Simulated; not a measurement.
**Nudged elastic band run: BClFH₄N**

Input file:

```yaml
crystal:
  periodic: [false, false, false]
  atoms:
    - { symbol: B, position_ang: [-0.069858, -0.614052, -0.255659] }
    - { symbol: Cl, position_ang: [-0.361175, -0.716381, 1.500245] }
    - { symbol: "N", position_ang: [1.134114, -0.106157, -0.755398] }
    - { symbol: H, position_ang: [1.883796, 0.231835, -0.155147] }
    - { symbol: H, position_ang: [1.31437, -0.032013, -1.756534] }
    - { symbol: F, position_ang: [-1.036516, -1.03218, -1.083999] }
    - { symbol: H, position_ang: [0.670475, 2.826653, 1.483579] }
    - { symbol: H, position_ang: [0.392894, 2.112497, 1.554212] }
basis:
  gaussian: { orbitals: def2-SVP }
hamiltonian:
  xc: pbe
  dispersion: d4
neb:
  order_check: false
  images: 7
  f_tol: 0.05
  max_iterations: 60
  final_atoms:
    - { symbol: B, position_ang: [-0.25004858, 0.30586611, -0.62706838] }
    - { symbol: Cl, position_ang: [1.38673438, 1.07279721, 2.55480379] }
    - { symbol: "N", position_ang: [1.06526323, -0.15873325, -0.61263656] }
    - { symbol: H, position_ang: [1.48376115, -0.65804866, -1.39904856] }
    - { symbol: H, position_ang: [1.6788893, -0.02627946, 0.1941248] }
    - { symbol: F, position_ang: [-1.04264993, 0.11346951, -1.69683044] }
    - { symbol: H, position_ang: [-0.72598635, 0.89900802, 0.33503724] }
    - { symbol: H, position_ang: [0.33213681, 1.12212252, 1.78291711] }
  initial_path:
    images:
      - { positions_ang: [[-0.069858, -0.614052, -0.255659], [-0.361175, -0.716381, 1.500245], [1.134114, -0.106157, -0.755398], [1.883796, 0.231835, -0.155147], [1.31437, -0.032013, -1.756534], [-1.036516, -1.03218, -1.083999], [0.670475, 2.826653, 1.483579], [0.392894, 2.112497, 1.554212]] }
      - { positions_ang: [[-0.04515148, -0.47086957, -0.18819496], [-0.27285529, -0.51520899, 1.68020478], [1.19554667, -0.07461696, -0.75236755], [1.89319022, -0.04388687, -0.34989344], [1.42632291, 0.21424042, -1.58500879], [-1.05224137, -0.81687797, -0.97756722], [0.49699537, 2.46924786, 1.21255227], [0.28629297, 1.90817409, 1.49157392]] }
      - { positions_ang: [[-0.02044497, -0.32768714, -0.12073093], [-0.18453558, -0.31403698, 1.86016455], [1.25697934, -0.04307692, -0.74933709], [1.90258445, -0.31960875, -0.54463988], [1.53827582, 0.46049384, -1.41348358], [-1.06796675, -0.60157594, -0.87113545], [0.32351573, 2.11184272, 0.94152554], [0.17969195, 1.70385118, 1.42893585]] }
      - { positions_ang: [[0.00426155, -0.18450471, -0.05326689], [-0.09621587, -0.11286497, 2.04012433], [1.31841201, -0.01153688, -0.74630664], [1.91197867, -0.59533062, -0.73938633], [1.65022874, 0.70674726, -1.24195837], [-1.08369212, -0.38627392, -0.76470367], [0.1500361, 1.75443758, 0.6704988], [0.07309092, 1.49952827, 1.36629777]] }
      - { positions_ang: [[0.02896807, -0.04132228, 0.01419714], [-0.00789616, 0.08830704, 2.2200841], [1.37984469, 0.02000315, -0.74327619], [1.92137289, -0.8710525, -0.93413277], [1.76218165, 0.95300068, -1.07043315], [-1.0994175, -0.17097189, -0.65827189], [-0.02344353, 1.39703243, 0.39947207], [-0.0335101, 1.29520537, 1.30365969]] }
      - { positions_ang: [[-0.04078609, 0.04547482, -0.14611924], [0.34076147, 0.33442958, 2.30376402], [1.30119932, -0.02468095, -0.71061628], [1.81196996, -0.81780154, -1.05036172], [1.74135856, 0.70818064, -0.75429366], [-1.0852256, -0.09986154, -0.91791153], [-0.19907924, 1.27252633, 0.38336336], [0.05790163, 1.25193465, 1.42347404]] }
      - { positions_ang: [[-0.11054026, 0.13227191, -0.30643562], [0.68941911, 0.58055213, 2.38744395], [1.22255396, -0.06936505, -0.67795638], [1.70256702, -0.76455058, -1.16659066], [1.72053547, 0.46336061, -0.43815418], [-1.07103371, -0.02875119, -1.17755117], [-0.37471494, 1.14802023, 0.36725465], [0.14931335, 1.20866394, 1.5432884]] }
      - { positions_ang: [[-0.18029442, 0.21906901, -0.466752], [1.03807674, 0.82667467, 2.47112387], [1.14390859, -0.11404915, -0.64529647], [1.59316409, -0.71129962, -1.28281961], [1.69971239, 0.21854057, -0.12201469], [-1.05684182, 0.04235916, -1.4371908], [-0.55035065, 1.02351412, 0.35114594], [0.24072508, 1.16539323, 1.66310275]] }
      - { positions_ang: [[-0.25004858, 0.30586611, -0.62706838], [1.38673438, 1.07279721, 2.55480379], [1.06526323, -0.15873325, -0.61263656], [1.48376115, -0.65804866, -1.39904856], [1.6788893, -0.02627946, 0.1941248], [-1.04264993, 0.11346951, -1.69683044], [-0.72598635, 0.89900802, 0.33503724], [0.33213681, 1.12212252, 1.78291711]] }
```

Launched with:

```bash
$ dft run input.yaml --threads 2 --pin off --max-ram 3072MiB --backend cpu --events-out ev --progress --plain --runs-dir out
```

Output, in part (warnings, iteration lines):

```
NEB end point (image 0): max|allowed force component| = 1.172e-2 eV/Å (the criterion of neb.relax_end_points is 1.000e-2)
NEB end point (image 8): max|allowed force component| = 2.403e-2 eV/Å (the criterion of neb.relax_end_points is 1.000e-2)
NEB iter   1: max|band force component| = 3.305e1 eV/Å  barrier→ = 6.0581 eV  barrier← = 5.4317 eV  Δτ_max = 0.2000 Å  (234 SCF iters)
NEB iter   2: max|band force component| = 3.332e0 eV/Å  barrier→ = 2.1349 eV  barrier← = 1.5085 eV  Δτ_max = 0.1998 Å  (230 SCF iters)
NEB iter   3: max|band force component| = 1.801e0 eV/Å  barrier→ = 1.9090 eV  barrier← = 1.2826 eV  Δτ_max = 0.2000 Å  (217 SCF iters)
NEB iter   4: max|band force component| = 2.291e0 eV/Å  barrier→ = 1.8789 eV  barrier← = 1.2525 eV  Δτ_max = 0.1026 Å  (228 SCF iters)
NEB iter   5: max|band force component| = 1.222e0 eV/Å  barrier→ = 1.8687 eV  barrier← = 1.2423 eV  Δτ_max = 0.1003 Å  (195 SCF iters)
NEB iter   6: max|band force component| = 4.752e-1 eV/Å  barrier→ = 1.8532 eV  barrier← = 1.2268 eV  CI = image 4  Δτ_max = 0.1751 Å  (193 SCF iters)
NEB iter   7: max|band force component| = 2.534e-1 eV/Å  barrier→ = 1.8526 eV  barrier← = 1.2262 eV  CI = image 4  Δτ_max = 0.1965 Å  (192 SCF iters)
NEB iter   8: max|band force component| = 8.499e-1 eV/Å  barrier→ = 1.8365 eV  barrier← = 1.2102 eV  CI = image 4  Δτ_max = 0.0999 Å  (190 SCF iters)
NEB iter   9: max|band force component| = 2.570e-1 eV/Å  barrier→ = 1.8022 eV  barrier← = 1.1758 eV  CI = image 4  Δτ_max = 0.1796 Å  (195 SCF iters)
NEB iter  10: max|band force component| = 3.091e-1 eV/Å  barrier→ = 1.7252 eV  barrier← = 1.0989 eV  CI = image 4  Δτ_max = 0.0906 Å  (194 SCF iters)
NEB iter  11: max|band force component| = 3.428e-1 eV/Å  barrier→ = 1.6977 eV  barrier← = 1.0713 eV  CI = image 4  Δτ_max = 0.0906 Å  (193 SCF iters)
NEB iter  12: max|band force component| = 6.786e-1 eV/Å  barrier→ = 1.6881 eV  barrier← = 1.0618 eV  CI = image 4  Δτ_max = 0.0454 Å  (193 SCF iters)
NEB iter  13: max|band force component| = 3.141e-1 eV/Å  barrier→ = 1.6877 eV  barrier← = 1.0614 eV  CI = image 4  Δτ_max = 0.0907 Å  (193 SCF iters)
NEB iter  14: max|band force component| = 4.132e-1 eV/Å  barrier→ = 1.6836 eV  barrier← = 1.0572 eV  CI = image 4  Δτ_max = 0.0454 Å  (191 SCF iters)
NEB iter  15: max|band force component| = 2.966e-1 eV/Å  barrier→ = 1.6815 eV  barrier← = 1.0552 eV  CI = image 4  Δτ_max = 0.0455 Å  (196 SCF iters)
NEB iter  16: max|band force component| = 1.890e-1 eV/Å  barrier→ = 1.6800 eV  barrier← = 1.0537 eV  CI = image 4  Δτ_max = 0.0908 Å  (188 SCF iters)
NEB iter  17: max|band force component| = 1.663e-1 eV/Å  barrier→ = 1.6799 eV  barrier← = 1.0535 eV  CI = image 4  Δτ_max = 0.0910 Å  (195 SCF iters)
NEB iter  18: max|band force component| = 2.330e-1 eV/Å  barrier→ = 1.6799 eV  barrier← = 1.0535 eV  CI = image 4  Δτ_max = 0.0454 Å  (177 SCF iters)
NEB iter  19: max|band force component| = 1.789e-1 eV/Å  barrier→ = 1.6798 eV  barrier← = 1.0534 eV  CI = image 4  Δτ_max = 0.0455 Å  (168 SCF iters)
NEB iter  20: max|band force component| = 2.038e-1 eV/Å  barrier→ = 1.6797 eV  barrier← = 1.0533 eV  CI = image 4  Δτ_max = 0.0455 Å  (175 SCF iters)
NEB iter  21: max|band force component| = 2.492e-1 eV/Å  barrier→ = 1.6797 eV  barrier← = 1.0533 eV  CI = image 4  Δτ_max = 0.0454 Å  (161 SCF iters)
NEB iter  22: max|band force component| = 2.695e-1 eV/Å  barrier→ = 1.6797 eV  barrier← = 1.0533 eV  CI = image 4  Δτ_max = 0.0328 Å  (155 SCF iters)
NEB iter  23: max|band force component| = 3.078e-1 eV/Å  barrier→ = 1.6797 eV  barrier← = 1.0533 eV  CI = image 4  Δτ_max = 0.0899 Å  (146 SCF iters)
NEB iter  24: max|band force component| = 3.659e-1 eV/Å  barrier→ = 1.6797 eV  barrier← = 1.0533 eV  CI = image 4  Δτ_max = 0.0895 Å  (153 SCF iters)
NEB iter  25: max|band force component| = 3.496e-1 eV/Å  barrier→ = 1.6797 eV  barrier← = 1.0533 eV  CI = image 4  Δτ_max = 0.1766 Å  (154 SCF iters)
NEB iter  26: max|band force component| = 3.835e-1 eV/Å  barrier→ = 1.6797 eV  barrier← = 1.0533 eV  CI = image 4  Δτ_max = 0.0904 Å  (152 SCF iters)
NEB iter  27: max|band force component| = 3.891e-1 eV/Å  barrier→ = 1.6797 eV  barrier← = 1.0533 eV  CI = image 4  Δτ_max = 0.1800 Å  (147 SCF iters)
NEB iter  28: max|band force component| = 4.165e-1 eV/Å  barrier→ = 1.6797 eV  barrier← = 1.0533 eV  CI = image 4  Δτ_max = 0.1791 Å  (151 SCF iters)
NEB iter  29: max|band force component| = 6.668e-1 eV/Å  barrier→ = 1.6797 eV  barrier← = 1.0533 eV  CI = image 4  Δτ_max = 0.0912 Å  (151 SCF iters)
NEB iter  30: max|band force component| = 3.656e-1 eV/Å  barrier→ = 1.6797 eV  barrier← = 1.0533 eV  CI = image 4  Δτ_max = 0.0901 Å  (145 SCF iters)
NEB iter  31: max|band force component| = 2.418e-1 eV/Å  barrier→ = 1.6797 eV  barrier← = 1.0533 eV  CI = image 4  Δτ_max = 0.0904 Å  (147 SCF iters)
NEB iter  32: max|band force component| = 1.822e-1 eV/Å  barrier→ = 1.6797 eV  barrier← = 1.0533 eV  CI = image 4  Δτ_max = 0.0905 Å  (146 SCF iters)
NEB iter  33: max|band force component| = 1.732e-1 eV/Å  barrier→ = 1.6797 eV  barrier← = 1.0533 eV  CI = image 4  Δτ_max = 0.0916 Å  (147 SCF iters)
NEB iter  34: max|band force component| = 1.523e-1 eV/Å  barrier→ = 1.6797 eV  barrier← = 1.0533 eV  CI = image 4  Δτ_max = 0.0903 Å  (153 SCF iters)
NEB iter  35: max|band force component| = 1.290e-1 eV/Å  barrier→ = 1.6797 eV  barrier← = 1.0533 eV  CI = image 4  Δτ_max = 0.0903 Å  (154 SCF iters)
NEB iter  36: max|band force component| = 2.106e-1 eV/Å  barrier→ = 1.6797 eV  barrier← = 1.0533 eV  CI = image 4  Δτ_max = 0.0453 Å  (154 SCF iters)
NEB iter  37: max|band force component| = 1.729e-1 eV/Å  barrier→ = 1.6797 eV  barrier← = 1.0533 eV  CI = image 4  Δτ_max = 0.0453 Å  (152 SCF iters)
NEB iter  38: max|band force component| = 1.088e-1 eV/Å  barrier→ = 1.6797 eV  barrier← = 1.0533 eV  CI = image 4  Δτ_max = 0.0457 Å  (147 SCF iters)
NEB iter  39: max|band force component| = 1.329e-1 eV/Å  barrier→ = 1.6797 eV  barrier← = 1.0533 eV  CI = image 4  Δτ_max = 0.0454 Å  (145 SCF iters)
NEB iter  40: max|band force component| = 1.503e-1 eV/Å  barrier→ = 1.6797 eV  barrier← = 1.0533 eV  CI = image 4  Δτ_max = 0.0457 Å  (142 SCF iters)
NEB iter  41: max|band force component| = 1.609e-1 eV/Å  barrier→ = 1.6797 eV  barrier← = 1.0533 eV  CI = image 4  Δτ_max = 0.0939 Å  (142 SCF iters)
NEB iter  42: max|band force component| = 1.733e-1 eV/Å  barrier→ = 1.6797 eV  barrier← = 1.0533 eV  CI = image 4  Δτ_max = 0.0937 Å  (142 SCF iters)
NEB iter  43: max|band force component| = 1.979e-1 eV/Å  barrier→ = 1.6797 eV  barrier← = 1.0533 eV  CI = image 4  Δτ_max = 0.0937 Å  (142 SCF iters)
NEB iter  44: max|band force component| = 1.968e-1 eV/Å  barrier→ = 1.6797 eV  barrier← = 1.0533 eV  CI = image 4  Δτ_max = 0.0930 Å  (139 SCF iters)
NEB iter  45: max|band force component| = 1.865e-1 eV/Å  barrier→ = 1.6797 eV  barrier← = 1.0533 eV  CI = image 4  Δτ_max = 0.0922 Å  (141 SCF iters)
NEB iter  46: max|band force component| = 2.090e-1 eV/Å  barrier→ = 1.6797 eV  barrier← = 1.0533 eV  CI = image 4  Δτ_max = 0.0937 Å  (143 SCF iters)
NEB iter  47: max|band force component| = 1.991e-1 eV/Å  barrier→ = 1.6797 eV  barrier← = 1.0533 eV  CI = image 4  Δτ_max = 0.0921 Å  (141 SCF iters)
NEB iter  48: max|band force component| = 1.415e-1 eV/Å  barrier→ = 1.6797 eV  barrier← = 1.0533 eV  CI = image 4  Δτ_max = 0.1831 Å  (141 SCF iters)
NEB iter  49: max|band force component| = 1.627e-1 eV/Å  barrier→ = 1.6797 eV  barrier← = 1.0533 eV  CI = image 4  Δτ_max = 0.0909 Å  (141 SCF iters)
NEB iter  50: max|band force component| = 2.287e-1 eV/Å  barrier→ = 1.6797 eV  barrier← = 1.0533 eV  CI = image 4  Δτ_max = 0.0457 Å  (133 SCF iters)
NEB iter  51: max|band force component| = 1.925e-1 eV/Å  barrier→ = 1.6797 eV  barrier← = 1.0533 eV  CI = image 4  Δτ_max = 0.0455 Å  (133 SCF iters)
NEB iter  52: max|band force component| = 2.132e-1 eV/Å  barrier→ = 1.6797 eV  barrier← = 1.0533 eV  CI = image 4  Δτ_max = 0.0227 Å  (140 SCF iters)
NEB iter  53: max|band force component| = 1.343e-1 eV/Å  barrier→ = 1.6797 eV  barrier← = 1.0533 eV  CI = image 4  Δτ_max = 0.0227 Å  (133 SCF iters)
NEB iter  54: max|band force component| = 1.195e-1 eV/Å  barrier→ = 1.6797 eV  barrier← = 1.0533 eV  CI = image 4  Δτ_max = 0.0454 Å  (126 SCF iters)
NEB iter  55: max|band force component| = 2.090e-1 eV/Å  barrier→ = 1.6797 eV  barrier← = 1.0533 eV  CI = image 4  Δτ_max = 0.0453 Å  (133 SCF iters)
NEB iter  56: max|band force component| = 2.793e-1 eV/Å  barrier→ = 1.6797 eV  barrier← = 1.0533 eV  CI = image 4  Δτ_max = 0.0903 Å  (133 SCF iters)
NEB iter  57: max|band force component| = 3.901e-1 eV/Å  barrier→ = 1.6797 eV  barrier← = 1.0533 eV  CI = image 4  Δτ_max = 0.1797 Å  (140 SCF iters)
NEB iter  58: max|band force component| = 6.130e-1 eV/Å  barrier→ = 1.6797 eV  barrier← = 1.0533 eV  CI = image 4  Δτ_max = 0.1794 Å  (146 SCF iters)
NEB iter  59: max|band force component| = 7.556e-1 eV/Å  barrier→ = 1.6797 eV  barrier← = 1.0533 eV  CI = image 4  Δτ_max = 0.1785 Å  (145 SCF iters)
NEB iter  60: max|band force component| = 7.043e-1 eV/Å  barrier→ = 1.6797 eV  barrier← = 1.0533 eV  CI = image 4  Δτ_max = 0.1794 Å  (144 SCF iters)
Error: NEB band did not converge after 60 iterations: max|band force component| = 7.04e-1 eV/Å (threshold 5.0e-2); raise `neb.max_iterations` in a new run, which can start from the last band evaluated (`neb.initial_path`, with `crystal.atoms` and `neb.final_atoms` set to its first and last images), …
```

The run ended unconverged. The band didn't meet its force threshold, so its energies are provisional: the largest band force was still 0.70 eV/Å, and over the last iterations the top stayed at 1.68 eV. Neighbouring images lie up to 3.1 Å apart, so the band is torn or far too coarse. The orbitals stay closed-shell, which can raise the energy where a bond breaks towards radicals; this wasn't checked here.

Final band (atoms are numbered from 1 in the order of the input):

```tsv
image	path coordinate (Å)	energy (kJ/mol)	B1–Cl2 (Å)	H7–H8 (Å)	B1–H7 (Å)
0	0.00	0.0	1.78	0.77	3.93
1	3.10	0.8	1.78	0.77	3.19
2	6.20	14.6	1.80	0.77	4.06
3	9.29	-0.4	1.78	0.77	4.01
4	12.38	162.1	2.19	0.98	1.38
5	13.28	73.1	2.99	1.64	1.23
6	14.17	65.6	3.50	1.80	1.22
7	15.06	62.4	3.60	1.79	1.23
8	15.95	60.4	3.66	1.81	1.23
```

Run time: 6.6 min on 2 threads of Arm Neoverse V1, with other jobs on the host, peak memory 0.11 GiB.
